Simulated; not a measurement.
All-electron atom: Fl107+ in [He] 2s2 2p3 (not the ground configuration).

Method: scalar-relativistic Kohn-Sham, SCAN, spin-polarised, spherical densities, finite nucleus; open shells are filled with parallel spins first (spin-orbit coupling, left out, can overturn this in heavy ions); meta-GGA in the generalised Kohn-Sham scheme; Fermi nuclear charge, rms radius 6.1 fm (estimated from 0.836 A^(1/3) + 0.57 fm); computed with a radial shooting solver on a logarithmic mesh with Libxc functionals.

Energy parts (hartree):
part                       energy
total                 -25715.8351
kinetic                40458.8526
electron-nucleus      -66801.0144
Hartree                  827.6468
exchange-correlation    -201.3201

Orbitals (lengths in bohr, moments of r in powers of bohr; r(max) is where P^2 peaks; r(90%) holds 90 % of the orbital's charge):
| orbital | occ. | eigenvalue (hartree) | r(max) | <r^4> | r(90%) | <r> |
|---|---|---|---|---|---|---|
| 1s up | 1 | -7984.979 | 0.005001 | 5.482e-08 | 0.0181 | 0.009450 |
| 1s down | 1 | -7980.604 | 0.004999 | 5.468e-08 | 0.0181 | 0.009443 |
| 2s up | 1 | -2039.347 | 0.03267 | 6.053e-06 | 0.0618 | 0.03902 |
| 2s down | 1 | -2030.979 | 0.03269 | 6.089e-06 | 0.0619 | 0.03907 |
| 2p up | 3 | -1641.982 | 0.03042 | 7.244e-06 | 0.0646 | 0.03936 |

The highest occupied level is 2p up at -44681 eV. The spin density at the nucleus is -8801 e/bohr^3 (1s -21125, 2s 12324).

Empty levels of this run are not shown, since the potential may be unsettled where no density lies.

Time and hardware: the calculation behind this took 0.11 s on one thread (processor not recorded).
